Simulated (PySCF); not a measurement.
C5H5Cl, SMILES C=C(Cl)C#CC. Heavy atoms are numbered as in [CH2:1]=[C:2]([Cl:3])[C:4]#[C:5][CH3:6]. Hydrogens are named by the atom that carries them.

The structure is a stationary point at PBE-D3(BJ)/def2-SVP. This is a generated structure with no PubChem entry under its InChIKey; it may be hypothetical.

These are PySCF with PBE/def2-TZVP values and carry that method's errors.

Atomic charges (e), one atom of each kind:

```json
[
 {"atom": "C1 (CH2)", "meta-Löwdin": "-0.27", "Löwdin": "-0.19", "IAO": "-0.32"},
 {"atom": "C2", "meta-Löwdin": "0.03", "Löwdin": "-0.47", "IAO": "0.00"},
 {"atom": "Cl3", "meta-Löwdin": "-0.05", "Löwdin": "0.38", "IAO": "-0.03"},
 {"atom": "C4", "meta-Löwdin": "-0.08", "Löwdin": "-0.08", "IAO": "-0.07"},
 {"atom": "C5", "meta-Löwdin": "-0.01", "Löwdin": "-0.07", "IAO": "-0.01"},
 {"atom": "C6 (CH3)", "meta-Löwdin": "-0.34", "Löwdin": "-0.29", "IAO": "-0.44"},
 {"atom": "H on C1", "meta-Löwdin": "0.14", "Löwdin": "0.13", "IAO": "0.17"},
 {"atom": "H on C6", "meta-Löwdin": "0.15", "Löwdin": "0.15", "IAO": "0.18"}
]
```

Give the Mayer and Wiberg (Löwdin basis) orders of the bonds. (The exact figures need the calculation; the answer reports its results.)


```csv
bond,Mayer,Wiberg
C1–C2,1.80,2.00
C2–Cl3,1.08,1.59
C2–C4,1.17,1.37
C4–C5,2.68,2.62
C5–C6,1.01,1.41
```
